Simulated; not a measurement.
Results of a calculation; reference values are marked as such.
Ac, configuration [Rn] 6d1 7s2 (the NIST ground configuration). Level of theory: scalar-relativistic Kohn-Sham, r2SCAN, spin-polarised, spherical densities, finite nucleus; open shells are filled with parallel spins first (spin-orbit coupling, left out, can overturn this in heavy ions); meta-GGA in the generalised Kohn-Sham scheme; Fermi nuclear charge, rms radius 5.6697 fm (a radial shooting solver on a logarithmic mesh with Libxc functionals). Some entries of the table are withheld. Estimate them.

orbital  occ.  eigenvalue (eV)  <1/r> (bohr^-1)
1s down     1        -107113.8            115.7
1s up       1        -107113.8            115.7
2s up       1        -19809.90            27.27
2s down     1        -19809.88            27.27
2p up       3        -16641.17            23.16
2p down     3        -16641.16            23.16
3s up       1        -4954.256            10.09
3s down     1        -4954.254            10.09
3p up       3        -4063.400            8.917
3p down     3        -4063.396            8.917
3d up       5        -3247.070            8.295
3d down     5        -3247.061            8.295
4s up       1        -1239.450            4.379
4s down     1        -1239.440            4.379
4p up       3        -946.9412            3.888
4p down     3        -946.9342            3.888
4d up       5        -636.8734            3.508
4d down     5        -636.8639            3.508
4f up       7        -303.8626            3.152
4f down     7        -303.8507            3.152
5s up       1        -266.9343            1.934
5s down     1        -266.8898            1.934
5p up       3        -178.8199            1.675
5p down     3        -178.7789            1.675
5d up       5         -81.8270            1.372
5d down     5         -81.7977            1.371
6s up       1         -41.6515           0.8121
6s down     1         -41.5560           0.8155
6p up       3              (1)              (2)
6p down     3              (3)              (4)
7s up       1          -4.2135           0.2910
7s down     1          -3.7590           0.2774
6d up       1              (5)           0.3696
6d down     0              (6)           0.3620
7p up       0          -1.1415           0.2058
7p down     0          -0.8900           0.2073

Answer. 
(1) 6p up eigenvalue (eV): -20.9914
(2) 6p up <1/r> (bohr^-1): 0.6479
(3) 6p down eigenvalue (eV): -20.6330
(4) 6p down <1/r> (bohr^-1): 0.6542
(5) 6d up eigenvalue (eV): -2.4327
(6) 6d down eigenvalue (eV): -1.7637

The calculation behind this took 0.32 s of wall time on one thread (processor not recorded).
